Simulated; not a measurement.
**Nudged elastic band run: FGeH$_{5}$**

Input:

```yaml
crystal:
  periodic: [false, false, false]
  atoms:
    - { symbol: Ge, position_ang: [0.236632, -5.1e-05, -0.110559] }
    - { symbol: H, position_ang: [0.150565, -0.000158, 1.448073] }
    - { symbol: H, position_ang: [1.740753, 0.000113, -0.47933] }
    - { symbol: H, position_ang: [-0.446054, 1.272556, -0.652869] }
    - { symbol: H, position_ang: [-0.445839, -1.272698, -0.653055] }
    - { symbol: F, position_ang: [-2.486326, 0.00014, 1.391812] }
    - { symbol: H, position_ang: [-1.636031, 9.8e-05, 1.789028] }
basis:
  gaussian: { orbitals: def2-SVP }
hamiltonian:
  xc: pbe
neb:
  order_check: false
  images: 9
  f_tol: 0.05
  max_iterations: 60
  final_atoms:
    - { symbol: Ge, position_ang: [-0.20712095, 1.368e-05, -0.79664767] }
    - { symbol: H, position_ang: [-0.66373668, -2.713e-05, 3.55864741] }
    - { symbol: H, position_ang: [1.19864864, 5.429e-05, -0.14463232] }
    - { symbol: H, position_ang: [-0.47548703, 1.28504114, -1.61732091] }
    - { symbol: H, position_ang: [-0.47540557, -1.28502085, -1.61733646] }
    - { symbol: F, position_ang: [-1.37750779, -3.143e-05, 0.52960133] }
    - { symbol: H, position_ang: [-0.88569062, -2.97e-05, 2.82078861] }
  initial_path:
    images:
      - { positions_ang: [[0.236632, -5.1e-05, -0.110559], [0.150565, -0.000158, 1.448073], [1.740753, 0.000113, -0.47933], [-0.446054, 1.272556, -0.652869], [-0.445839, -1.272698, -0.653055], [-2.486326, 0.00014, 1.391812], [-1.636031, 9.8e-05, 1.789028]] }
      - { positions_ang: [[0.19142627, -3.823e-05, -0.08614493], [0.11210052, -0.00013309, 1.54061635], [1.68977716, 9.785e-05, -0.47630668], [-0.49782418, 1.2710087, -0.62721113], [-0.49764775, -1.2711145, -0.62737213], [-2.36603833, 0.00010849, 1.23020805], [-1.51809368, 7.078e-05, 1.77931047]] }
      - { positions_ang: [[0.14622053, -2.546e-05, -0.06173086], [0.07363604, -0.00010817, 1.63315969], [1.63880132, 8.269e-05, -0.47328336], [-0.54959436, 1.2694614, -0.60155325], [-0.5494565, -1.269531, -0.60168926], [-2.24575066, 7.698e-05, 1.06860409], [-1.40015637, 4.356e-05, 1.76959294]] }
      - { positions_ang: [[0.1010148, -1.27e-05, -0.03731678], [0.03517156, -8.326e-05, 1.72570304], [1.58782548, 6.754e-05, -0.47026004], [-0.60136454, 1.26791411, -0.57589538], [-0.60126525, -1.26794749, -0.57600639], [-2.12546299, 4.547e-05, 0.90700014], [-1.28221905, 1.633e-05, 1.75987541]] }
      - { positions_ang: [[0.05580907, 7.0e-08, -0.01290271], [-0.00329293, -5.834e-05, 1.81824639], [1.53684964, 5.238e-05, -0.46723672], [-0.65313472, 1.26636681, -0.5502375], [-0.65307401, -1.26636399, -0.55032351], [-2.00517533, 1.396e-05, 0.74539619], [-1.16428173, -1.089e-05, 1.75015787]] }
      - { positions_ang: [[0.01060333, 1.284e-05, 0.01151136], [-0.04175741, -3.343e-05, 1.91078974], [1.4858738, 3.723e-05, -0.4642134], [-0.70490489, 1.26481951, -0.52457963], [-0.70488276, -1.26478049, -0.52464064], [-1.88488766, -1.755e-05, 0.58379223], [-1.04634441, -3.811e-05, 1.74044034]] }
      - { positions_ang: [[-0.03294152, 1.301e-05, -0.15012045], [-0.16615326, -3.217e-05, 2.24036127], [1.42842877, 4.064e-05, -0.40029718], [-0.65902132, 1.26886384, -0.74312788], [-0.65898732, -1.26882856, -0.74317981], [-1.78341168, -2.033e-05, 0.57295405], [-1.01421366, -3.643e-05, 1.95651]] }
      - { positions_ang: [[-0.07648638, 1.318e-05, -0.31175225], [-0.29054912, -3.091e-05, 2.56993281], [1.37098374, 4.405e-05, -0.33638097], [-0.61313775, 1.27290816, -0.96167614], [-0.61309188, -1.27287663, -0.96171897], [-1.68193571, -2.31e-05, 0.56211587], [-0.9820829, -3.475e-05, 2.17257965]] }
      - { positions_ang: [[-0.12003124, 1.335e-05, -0.47338406], [-0.41494497, -2.965e-05, 2.89950434], [1.3135387, 4.747e-05, -0.27246475], [-0.56725417, 1.27695249, -1.1802244], [-0.56719645, -1.27692471, -1.18025813], [-1.58045974, -2.588e-05, 0.55127769], [-0.94995214, -3.307e-05, 2.38864931]] }
      - { positions_ang: [[-0.16357609, 1.352e-05, -0.63501586], [-0.53934082, -2.839e-05, 3.22907588], [1.25609367, 5.088e-05, -0.20854854], [-0.5213706, 1.28099682, -1.39877265], [-0.52130101, -1.28097278, -1.39879729], [-1.47898376, -2.866e-05, 0.54043951], [-0.91782138, -3.139e-05, 2.60471896]] }
      - { positions_ang: [[-0.20712095, 1.368e-05, -0.79664767], [-0.66373668, -2.713e-05, 3.55864741], [1.19864864, 5.429e-05, -0.14463232], [-0.47548703, 1.28504114, -1.61732091], [-0.47540557, -1.28502085, -1.61733646], [-1.37750779, -3.143e-05, 0.52960133], [-0.88569062, -2.97e-05, 2.82078861]] }
```

Launched with:

```bash
$ dft run input.yaml --threads 1 --pin off --max-ram 2048MiB --backend cpu --events-out ev --progress --plain --runs-dir out
```

Output, in part (warnings, iteration lines, the closing report on the highest movable image, with atoms numbered from 0):

```
NEB end point (image 0): max|allowed force component| = 6.650e-3 eV/Å (the criterion of neb.relax_end_points is 1.000e-2)
NEB end point (image 10): max|allowed force component| = 2.406e-2 eV/Å (the criterion of neb.relax_end_points is 1.000e-2)
NEB iter   1: max|band force component| = 3.844e0 eV/Å  barrier→ = 2.7528 eV  barrier← = 3.1010 eV  Δτ_max = 0.2000 Å  (258 SCF iters)
NEB iter   2: max|band force component| = 2.255e0 eV/Å  barrier→ = 1.8107 eV  barrier← = 2.1589 eV  Δτ_max = 0.2000 Å  (279 SCF iters)
NEB iter   3: max|band force component| = 3.053e0 eV/Å  barrier→ = 1.3861 eV  barrier← = 1.7343 eV  Δτ_max = 0.1042 Å  (244 SCF iters)
NEB iter   4: max|band force component| = 1.744e0 eV/Å  barrier→ = 1.4821 eV  barrier← = 1.8303 eV  Δτ_max = 0.2000 Å  (233 SCF iters)
NEB iter   5: max|band force component| = 1.581e0 eV/Å  barrier→ = 1.3551 eV  barrier← = 1.7033 eV  Δτ_max = 0.1994 Å  (239 SCF iters)
NEB iter   6: max|band force component| = 3.136e0 eV/Å  barrier→ = 1.5481 eV  barrier← = 1.8963 eV  Δτ_max = 0.0996 Å  (235 SCF iters)
NEB iter   7: max|band force component| = 5.793e-1 eV/Å  barrier→ = 1.3774 eV  barrier← = 1.7256 eV  Δτ_max = 0.0472 Å  (223 SCF iters)
NEB iter   8: max|band force component| = 3.185e-1 eV/Å  barrier→ = 1.3706 eV  barrier← = 1.7188 eV  CI = image 3  Δτ_max = 0.0342 Å  (216 SCF iters)
NEB iter   9: max|band force component| = 1.491e-1 eV/Å  barrier→ = 1.3738 eV  barrier← = 1.7220 eV  CI = image 3  Δτ_max = 0.0126 Å  (213 SCF iters)
NEB iter  10: max|band force component| = 4.036e-2 eV/Å  barrier→ = 1.3727 eV  barrier← = 1.7209 eV  CI = image 3  Δτ_max = 0.0000 Å  (409 SCF iters)
Total energy: -59293.70837141 eV, -2179.0035919304 hartree
Atom 0 at    -0.201810     0.000010    -0.105259 Å, force    -0.022605    -0.000001     0.014842 eV/Å
Atom 1 at     0.035646    -0.000018     1.773045 Å, force    -0.016784     0.000002    -0.023074 eV/Å
Atom 2 at     1.361593     0.000018    -0.018179 Å, force     0.015735    -0.000000    -0.002479 eV/Å
Atom 3 at    -0.610029     1.322049    -0.791670 Å, force    -0.000556     0.004769    -0.003061 eV/Å
Atom 4 at    -0.610011    -1.322006    -0.791724 Å, force    -0.000557    -0.004769    -0.003062 eV/Å
Atom 5 at    -1.945026    -0.000027     0.971364 Å, force     0.026967    -0.000000    -0.014165 eV/Å
Atom 6 at    -0.916664    -0.000026     1.695522 Å, force    -0.002201    -0.000001     0.030999 eV/Å
Dipole moment:     0.277921     0.000005    -0.118180 e Å
```

The forces met the threshold. A vibrational analysis at the climbing image gives 2 clearly imaginary modes (1059i, 201i cm⁻¹): a point of higher order. A lower path may pass nearby, or the ends, which weren't checked, may share the extra mode. The orbitals stay closed-shell, which can raise the energy where a bond breaks towards radicals; this wasn't checked here.

Final band (atoms are numbered from 1 in the order of the input):

| image | path coordinate (Å) | energy (eV) | Ge1–H2 (Å) | F6–H7 (Å) | Ge1–F6 (Å) |
| --- | --- | --- | --- | --- | --- |
| 0 | 0.00 | 0.00 | 1.56 | 0.94 | 3.11 |
| 1 | 0.46 | 0.11 | 1.58 | 0.95 | 2.74 |
| 2 | 0.92 | 0.66 | 1.67 | 1.00 | 2.35 |
| 3 | 1.39 | 1.37 | 1.89 | 1.26 | 2.05 |
| 4 | 1.84 | 0.79 | 2.19 | 1.59 | 1.86 |
| 5 | 2.30 | 0.19 | 2.55 | 1.81 | 1.79 |
| 6 | 2.75 | -0.15 | 2.93 | 1.99 | 1.77 |
| 7 | 3.21 | -0.30 | 3.36 | 2.18 | 1.77 |
| 8 | 3.66 | -0.34 | 3.78 | 2.31 | 1.77 |
| 9 | 4.12 | -0.35 | 4.10 | 2.34 | 1.77 |
| 10 | 4.57 | -0.35 | 4.38 | 2.34 | 1.77 |

Run time: 2.4 min on 1 thread of Arm Neoverse V1 (shared host), peak memory 0.12 GiB.
